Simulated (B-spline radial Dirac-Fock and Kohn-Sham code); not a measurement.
The computed values come from a radial atomic solver: ΔSCF Dirac-Fock with Breit, self-energy and vacuum polarisation, finite nucleus, configuration average. Free atoms and ions in their tabulated ground configurations, energies from the vacuum level.

Q: Order these levels by binding energy, lowest first.
A. Ga⁷⁺ 3s
B. Cm⁶⁺ 5d5/2
C. Ba⁺ 4s
D. K²⁺ 2p1/2
E. Hf⁺ 4p1/2
F. Er⁷⁺ 4d5/2

A: B (207.8 eV), C (278.0 eV), F (292.4 eV), A (319.3 eV), D (328.8 eV), E (462.0 eV).

Q: Order these levels by binding energy, lowest first.
A. Si⁴⁺ 1s
B. At²⁺ 3p3/2
C. Sr³⁺ 2p1/2
D. Ra 3p1/2
E. Cd⁴⁺ 2s
F. Tl⁵⁺ 3p3/2

A: A (1909.4 eV), C (2049.5 eV), F (3036.8 eV), B (3444.2 eV), E (4091.9 eV), D (4497.9 eV).

Q: Order these levels by binding energy, lowest first.
A. Hf²⁺ 4d5/2
B. Ra⁴⁺ 5d5/2
C. U 5p3/2
D. Hg⁶⁺ 5p1/2
E. Tm⁺ 4d5/2
F. Os⁶⁺ 4f5/2

A: B (113.1 eV), F (145.8 eV), D (177.9 eV), E (190.6 eV), C (212.8 eV), A (238.2 eV).
